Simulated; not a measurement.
# A barrier at the coupled-cluster level

Start structure (C$_{2}$H$_{10}$BN, singlet), relaxed at PBE0-D4/def2-TZVP:

B1  (-0.761, 1.159, 1.321)
N2  (0.126, 0.124, 1.553)
C3  (-0.001, -1.245, 1.109)
H4  (-0.508, 2.245, 1.757)
H5  (-1.757, 0.939, 0.691)
H6  (1.115, 0.584, -1.526)
C7  (0.413, 0.259, -2.295)
H8  (0.965, 0.304, 2.083)
H9  (-0.930, -1.350, 0.548)
H10  (0.827, -1.533, 0.455)
H11  (-0.028, -1.940, 1.953)
H12  (-0.603, 0.459, -1.958)
H13  (0.535, -0.809, -2.474)
H14  (0.606, 0.805, -3.218)
(Å)

The step: CH₆BN ([BH2][NH][CH3]) + CH₄ → CH₅B ([BH2][CH3]) + CH₅N ([CH3][NH2]) (still joined by a long B–N bond); bonds formed: B1–C7, N2–H6; bonds broken: H6–C7; bonds weakened to dative contacts: B1–N2. Computed with an electronic-structure code (basis: def2-TZVPP and def2-QZVPP); correlated methods freeze the cores. Extrapolation: Hartree–Fock as exp(−7.88 √X), correlation as X^−2.97. Energies below are by CCSD(T) at an estimated basis limit (MP2 extrapolated from triple and quadruple zeta, plus CCSD(T) − MP2 in triple zeta).

What are the electronic barrier and the energy of the step, from the start structure to the end structure? (Judge from chemistry; the value comes from the calculation.)

The calculation gives: Barrier 227.3 kJ/mol; step energy 35.6 kJ/mol (uphill); reverse barrier, their difference, 191.7 kJ/mol. Barrier and step energy count from the start structure, the reverse barrier from the end structure.

The saddle point: One imaginary mode of 1389i cm⁻¹.
```tsv
pair	start (Å)	saddle (Å)	end (Å)
B1–C7	3.91	1.84	1.61
N2–H6	3.27	1.36	1.02
B1–N2	1.38	1.56	1.64
H6–C7	1.09	1.35	2.81
```

Zero-point energy (harmonic, PBE0-D4): ZPE is 320.9 kJ/mol at the start and 317.3 kJ/mol at the saddle, so the barrier goes from 227.3 to 223.7 kJ/mol.

No T1 diagnostic of these runs exceeds 0.012.

Labels in which every atom is bracketed show which atoms are joined, not bond orders.

For scale, one of the runs: CCSD(T)/def2-TZVPP, 264 basis functions, launched by `dft run in.yaml --threads 4 --pin off --events-out ev --progress --plain --max-ram 9574MiB`. Time: 2.2 min of wall clock on 4 CPU threads of an Arm Neoverse V1; the host was shared. Peak host memory: 6.8 GiB.
